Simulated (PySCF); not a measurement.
# Ionisation energy of No(63+) by level of theory

No(63+) [Kr] 4d3 (4F) → No(64+) [Kr] 4d2 (3F), as a difference of total energies. All numbers are calculated (PySCF 2.14, the spin-free X2C one-electron Hamiltonian (Gaussian nucleus), in an uncontracted even-tempered set (18 s from 10 bohr⁻², ratio 2.5; 14 p from 13 bohr⁻², ratio 2.5; 8 d from 13 bohr⁻², ratio 2.5; 4 f from 55 bohr⁻², ratio 2.7; 3 g from 83 bohr⁻², ratio 2.7)). Correlated levels: outer shells: [Ar] 3d10 frozen; virtual orbitals above 40 to 60 times the deepest correlated orbital energy dropped. The calculations carry no spin-orbit coupling.

```
                method  ionisation energy (eV)
                   UHF                  4269.9
                B2PLYP                  4270.9
                PBEsol                  4271.2
    MP2 (outer shells)                  4269.7
SCS-MP2 (outer shells)                  4269.6
```

Spin-orbit coupling is strong in these open shells (close to jj coupling). The scalar numbers leave it out and a first-order estimate fails, so it can dominate the gap to the real levels.

Breit and QED terms and the two-electron picture change are absent.

For comparison: 4320 ± 19 eV (theoretical estimate listed by NIST; NIST Atomic Spectra Database, ionization energies).
